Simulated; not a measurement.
# Four-centre ligand exchange

Start structure (C2H7ClZn, closed shell), relaxed at PBE0-D4/def2-TZVP:

```xyz
11
angstrom
Zn 0.2304 -0.3589 -0.3167
C 1.5244 0.9490 0.3362
C -0.9949 -1.6958 -1.0072
H -0.5954 1.8840 1.5199
Cl -1.8087 1.4687 1.4996
H 2.5260 0.7438 -0.0510
H 1.2639 1.9652 0.0220
H 1.5965 0.9340 1.4288
H -1.7788 -1.2272 -1.6082
H -0.4825 -2.4293 -1.6348
H -1.4807 -2.2334 -0.1885
```

The step: C₂H₆Zn ([CH3][Zn][CH3]) + HCl → CH₃ClZn ([CH3][Zn][Cl]) + CH₄; bonds formed: Zn1–Cl5, C2–H4; bonds broken: Zn1–C2, H4–Cl5. Program: an electronic-structure code. Basis: def2-TZVPP and def2-QZVPP. Cores are frozen in the correlated methods. The 3s and 3p shells of Cu and Zn are frozen; filled d shells are correlated. Extrapolation: Hartree–Fock as exp(−7.88 √X), correlation as X^−2.97. Energies below are by CCSD(T) at an estimated basis limit (MP2 extrapolated from triple and quadruple zeta, plus CCSD(T) − MP2 in triple zeta).

(1) What are the electronic barrier and the energy of the step, from the start structure to the end structure? (Judge from chemistry; the value comes from the calculation.)

T1 diagnostic: at most 0.013. The end structure is not quite a true minimum (one mode of 30i cm⁻¹).

Answers

(1) The calculation gives: Barrier 47.6 kJ/mol; step energy -166.4 kJ/mol (downhill); reverse barrier, their difference, 214.0 kJ/mol. Barrier and step energy count from the start structure, the reverse barrier from the end structure.

The saddle point: One imaginary mode of 801i cm⁻¹.
| pair | start (Å) | saddle (Å) | end (Å) |
| --- | --- | --- | --- |
| Zn1–Cl5 | 3.29 | 2.60 | 2.11 |
| C2–H4 | 2.60 | 1.56 | 1.09 |
| Zn1–C2 | 1.95 | 2.06 | 3.45 |
| H4–Cl5 | 1.28 | 1.49 | 3.17 |

Zero-point energy (harmonic, PBE0-D4): ZPE is 205.6 kJ/mol at the start and 202.4 kJ/mol at the saddle, so the barrier goes from 47.6 to 44.4 kJ/mol.

Hydrogen chloride, the by-product of chloride precursors, can attack films and sites by steps of this kind.

Labels in which every atom is bracketed show which atoms are joined, not bond orders.

For scale, one of the runs: CCSD(T)/def2-TZVPP, 266 basis functions, launched by `dft run in.yaml --threads 8 --pin off --events-out ev --progress --plain --max-ram 19148MiB`. Time: 2.2 min of wall clock on 8 CPU threads of an Arm Neoverse V1; the host was shared. Peak host memory: 6.5 GiB.
